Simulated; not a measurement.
Reaction (formal exchange of groups at a B–Sn bond): `[BH2][SnH2][OH]` + `NC/C(O)=C\F` → `B/C=C(\O)CN` + `[OH][SnH2][F]`

Computed with an electronic-structure code on PBE0-D4/def2-TZVP structures; ΔE is electronic, products minus reactants. CBS: MP2 limit from def2 TZ/QZ plus the TZ coupled-cluster correction, frozen cores. Double bonds are as drawn, so ΔE can hold a change between cis and trans. DFT in def2-TZVPP. B3LYP here is the variant with VWN-RPA as its local correlation; programs differ in this. Elements past krypton have def2 core potentials. For Sn outer-core shells are correlated without core-valence functions, which leaves a few kJ/mol of doubt a bond. Each species was taken in one conformer, which may not be the lowest.

```
   level  ΔE (kJ/mol)
B3LYP-D4       -199.4
 ωB97M-V       -195.9
```

**Question.** What does CCSD(T)/CBS give? (Estimate.)

**Answer.** The calculation gave: -199.8 kJ/mol. The listed levels differ from it by 0.4, 3.9 kJ/mol.

Largest T1 diagnostic among the species: 0.014.

CCSD(T)/CBS has its own doubt, a few kJ/mol and more with outer-core shells, so smaller differences from it don't rank the levels.

Wall times of runs on species here: CCSD(T)/def2-TZVPP single point (4 runs), 4.6 s to 18 min each. They ran on 2 to 4 threads of AMD EPYC 7R13 or Arm Neoverse V2, plus one NVIDIA H100 GPU for one of the runs. Shared hosts and GPUs; development build.
